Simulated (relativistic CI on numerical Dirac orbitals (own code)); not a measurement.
Method of calculation: Dirac-Coulomb-Breit CI, KLI orbitals optimised for each configuration, QED by a radiative potential, unscaled Slater integrals (own radial code, finite nucleus).

The strongest absorption lines from the ground level of an ion, among the configurations computed and to levels below about 37000 eV (vacuum wavelength in Å, gf): 0.4153 (0.76), 0.4154 (1.3), 0.4155 (1.6), 0.4407 (0.77), 0.5822 (4), 0.5828 (1.3), 1.2446 (0.72), 1.2642 (0.71).

Q: Which ion is it?
A. Fm XCIII
B. Hs XCIX
C. Hs CI
D. Hs CIII

A: C. Hs CI has 8 electrons and the ground level 2s²2p⁴ ³P2; the strongest line goes to 2s²2p³3d ³D°3. The pattern of lines fixes the number of electrons, and along that sequence the line energies rise steadily with the charge (about as its square where n changes within one kind of shell, about linearly where n is kept but much faster in heavy ions where fine structure, which grows about as Z⁴, sets the gap, and irregularly where shells cross), which fixes Z. Configurations outside the model, such as inner-shell arrays, can give stronger lines. At this charge energies of transitions that change n are usually good to better than 1 %, and those within a shell (Δn = 0) to a few per cent.

LS names give the leading component of a level, which can be under half, so a name can repeat, a term be missing and a line seem to break the LS rules.

The run behind this took 2.1 s on one thread (processor not recorded).
